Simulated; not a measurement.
Exchange energies: the exact (Fock) value of the Kohn-Sham orbitals and density-functional approximations, as 100 (|E| - |E exact|)/|E exact|, negative where the magnitude is too small. Species: Ba+ [Xe] 6s1; Cr+ [Ar] 3d5; Fr+ [Rn]. Method: non-relativistic Kohn-Sham, r2SCAN, spin-polarised, spherical densities, point nucleus; meta-GGA in the generalised Kohn-Sham scheme; computed with a radial shooting solver on a logarithmic mesh with Libxc functionals. Every spin shell is full or empty, so the densities are truly spherical. Functionals are evaluated on that one density, not self-consistently.

| functional | Ba+ | Cr+ | Fr+ |
|---|---|---|---|
| exact (hartree) | -188.988 | -47.5992 | -394.297 |
| LDA | -4.67 | -6.57 | -3.72 |
| revPBE | -0.31 | -0.02 | -0.31 |
| RPBE | -0.26 | +0.08 | -0.28 |
| PW91 | -0.02 | +0.12 | -0.01 |
| B86b | -0.03 | +0.24 | -0.06 |
| EV93 | -0.39 | +0.71 | -0.59 |
| TPSS | -0.34 | +0.25 | -0.49 |
| SCAN | +0.13 | +0.39 | +0.01 |
| r2SCAN | -0.14 | +0.13 | -0.23 |
| MS2 | -0.62 | -0.02 | -0.71 |
| Tao-Mo | -0.84 | -0.25 | -0.88 |
| TASK | -2.22 | -2.71 | -1.79 |
| MVS | +0.05 | +0.04 | +0.04 |

Run times: 3 timed runs behind this took 0.14 to 0.25 s of wall time each, on one thread of Arm Neoverse V2. The hosts were shared, so the times are rough.
